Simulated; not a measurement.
The gradient vanishes at this geometry of [Mg(Me)]+.

```xyz
5

Mg    -1.2898    -0.7724    -1.0573
C      0.1521     0.0911     0.1247
H      0.6653    -0.7119     0.6479
H     -0.3543     0.7589     0.8171
H      0.8266     0.6343    -0.5324
```
Charge +1, spin multiplicity 1.

Question: A frequency calculation with CAM-B3LYP/def2-TZVP, unrestricted follows. What does it show?

Answer: Minimum. Modes (cm⁻¹): 541, 669, 669, 1130, 1431, 1431, 3078, 3192, 3192. No other multiplicity that converged ends lower. At this point <S²> = 0.00.
